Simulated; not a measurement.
Geometry optimisation, RKS B3LYP/def2-SVP.

Input file:

```yaml
crystal:
  periodic: [false, false, false]
  atoms:
    - { symbol: B, position_ang: [-0.013924, -0.181375, -0.00731] }
    - { symbol: O, position_ang: [0.015496, -0.505172, 1.356846] }
    - { symbol: H, position_ang: [-0.869874, -0.625366, 1.718414] }
    - { symbol: "N", position_ang: [1.227417, -0.172057, -0.663327] }
    - { symbol: H, position_ang: [2.099552, -0.339327, -0.1762] }
    - { symbol: H, position_ang: [1.338595, 0.113827, -1.625891] }
    - { symbol: C, position_ang: [-1.386078, 0.020657, -0.773199] }
    - { symbol: H, position_ang: [-1.957344, -0.925411, -0.796768] }
    - { symbol: H, position_ang: [-2.018362, 0.770275, -0.268641] }
    - { symbol: H, position_ang: [-1.255989, 0.350051, -1.816274] }
    - { symbol: Cl, position_ang: [0.149498, 2.733918, 0.956844] }
    - { symbol: H, position_ang: [0.351014, 1.644681, 1.699307] }
basis:
  gaussian: { orbitals: def2-SVP }
hamiltonian:
  xc: b3lyp
relax:
  f_tol: 0.03
  max_steps: 50
```

Launched with:

```bash
$ dft run input.yaml --threads 4 --pin off --max-ram 5120MiB --backend cpu --events-out ev --progress --plain --runs-dir out
```

Problem. Where does it end, and by what steps?

Solution. The forces met the threshold. After 28 steps the energy has fallen by 0.278 eV; Cl11 moved furthest, 2.44 Å.

```json
{"step": "0", "energy less start (eV)": "0.0000", "largest force component (eV/Å)": "0.760", "accepted": "yes"}
{"step": "1", "energy less start (eV)": "-0.0734", "largest force component (eV/Å)": "0.912", "accepted": "yes"}
{"step": "2", "energy less start (eV)": "-0.0845", "largest force component (eV/Å)": "1.581", "accepted": "yes"}
{"step": "3", "energy less start (eV)": "-0.1560", "largest force component (eV/Å)": "0.726", "accepted": "yes"}
{"step": "4", "energy less start (eV)": "-0.1838", "largest force component (eV/Å)": "0.362", "accepted": "yes"}
{"step": "5", "energy less start (eV)": "-0.1929", "largest force component (eV/Å)": "0.133", "accepted": "yes"}
{"step": "6", "energy less start (eV)": "-0.1477", "largest force component (eV/Å)": "1.416", "accepted": "no"}
{"step": "7", "energy less start (eV)": "-0.1978", "largest force component (eV/Å)": "0.047", "accepted": "yes"}
{"step": "8", "energy less start (eV)": "-0.2003", "largest force component (eV/Å)": "0.060", "accepted": "yes"}
{"step": "9", "energy less start (eV)": "-0.2027", "largest force component (eV/Å)": "0.122", "accepted": "yes"}
{"step": "10", "energy less start (eV)": "-0.2031", "largest force component (eV/Å)": "0.180", "accepted": "yes"}
{"step": "11", "energy less start (eV)": "-0.2023", "largest force component (eV/Å)": "0.447", "accepted": "no"}
{"step": "12", "energy less start (eV)": "-0.2052", "largest force component (eV/Å)": "0.166", "accepted": "yes"}
{"step": "13", "energy less start (eV)": "-0.2068", "largest force component (eV/Å)": "0.248", "accepted": "yes"}
{"step": "14", "energy less start (eV)": "-0.2084", "largest force component (eV/Å)": "0.164", "accepted": "yes"}
{"step": "15", "energy less start (eV)": "-0.2117", "largest force component (eV/Å)": "0.168", "accepted": "yes"}
{"step": "16", "energy less start (eV)": "-0.2165", "largest force component (eV/Å)": "0.230", "accepted": "yes"}
{"step": "17", "energy less start (eV)": "-0.2226", "largest force component (eV/Å)": "0.365", "accepted": "yes"}
{"step": "18", "energy less start (eV)": "-0.2210", "largest force component (eV/Å)": "0.629", "accepted": "no"}
{"step": "19", "energy less start (eV)": "-0.2323", "largest force component (eV/Å)": "0.164", "accepted": "yes"}
{"step": "20", "energy less start (eV)": "-0.2383", "largest force component (eV/Å)": "0.090", "accepted": "yes"}
{"step": "21", "energy less start (eV)": "-0.2480", "largest force component (eV/Å)": "0.114", "accepted": "yes"}
{"step": "22", "energy less start (eV)": "-0.2577", "largest force component (eV/Å)": "0.154", "accepted": "yes"}
{"step": "23", "energy less start (eV)": "-0.2651", "largest force component (eV/Å)": "0.267", "accepted": "yes"}
{"step": "24", "energy less start (eV)": "-0.2712", "largest force component (eV/Å)": "0.245", "accepted": "yes"}
{"step": "25", "energy less start (eV)": "-0.2746", "largest force component (eV/Å)": "0.253", "accepted": "yes"}
{"step": "26", "energy less start (eV)": "-0.2753", "largest force component (eV/Å)": "0.236", "accepted": "yes"}
{"step": "27", "energy less start (eV)": "-0.2780", "largest force component (eV/Å)": "0.065", "accepted": "yes"}
{"step": "28", "energy less start (eV)": "-0.2783", "largest force component (eV/Å)": "0.015", "accepted": "yes"}
```

```xyz
12
Properties=species:S:1:pos:R:3
B -0.298 0.137 -0.193
O -0.532 0.542 1.124
H -1.423 0.357 1.440
N 0.987 0.376 -0.697
H 1.711 0.824 -0.144
H 1.268 0.129 -1.636
C -1.453 -0.550 -1.033
H -1.830 -1.454 -0.523
H -2.316 0.130 -1.145
H -1.137 -0.850 -2.044
Cl 1.919 1.895 2.420
H 0.784 1.350 2.036
```

Whether the end is a true minimum wasn't checked by a vibrational analysis.

Run time: 55 s on 4 threads of Arm Neoverse V2, with other jobs on the host, peak memory 0.24 GiB.
